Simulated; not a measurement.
cis-Mo(NH3)2(CO)4 (C4H6MoN2O4). The state is a singlet with charge 0. Geometry PBE-D4/def2-SVP, basis def2-TZVP.

Cartesian coordinates in Å:
```
Mo 0.307 0.086 -0.284
N -0.039 -1.439 1.466
H 0.870 -1.578 1.925
H -0.334 -2.365 1.132
H -0.695 -1.171 2.212
C 0.547 1.390 -1.727
O 0.691 2.173 -2.591
N -1.819 0.922 0.254
H -2.288 1.150 -0.633
H -1.770 1.801 0.784
H -2.464 0.304 0.765
C 2.071 -0.660 -0.700
O 3.128 -1.107 -0.949
C -0.464 -1.185 -1.671
O -0.832 -1.894 -2.525
C 1.243 1.401 0.951
O 1.846 2.173 1.590
```

```
run  HOMO (eV)  LUMO (eV)
  A      -4.67      -1.95
  B      -5.03      -1.66
  C      -5.46      -1.39
  D      -7.56       0.60
  E      -4.53      -2.15
```

In the def2 sets Mo takes a core potential; there is no spin–orbit coupling. LC-ωPBE has ω = 0.4 bohr⁻¹.

Q: The runs used LC-ωPBE, PBE, PBE0, r2SCAN, r2SCANh. Estimate which is which.

A: A r2SCAN (0 % exact exchange); B r2SCANh (10 % exact exchange); C PBE0 (25 % exact exchange); D LC-ωPBE (range-separated); E PBE (0 % exact exchange). Exact exchange lowers occupied and raises empty levels; among semilocal functionals meta-GGAs tend to open the gap a little, and such runs are hard to tell apart. The gap grows from 2.37 eV (PBE) to 8.16 eV (LC-ωPBE).

Run times: 5 timed runs behind this (inputs of 17 atoms) took 6 to 12 s of wall time each (median 9.5 s), on one NVIDIA H100 GPU, with 2 threads of AMD EPYC 7R13. Of these: PBE-D4/def2-TZVP single point, 6.5 s; LC-wPBE/def2-TZVP single point, 9.5 s. The times give a sense of scale, and aren't a controlled comparison. The hosts and some GPUs were shared, and the program was a development build.
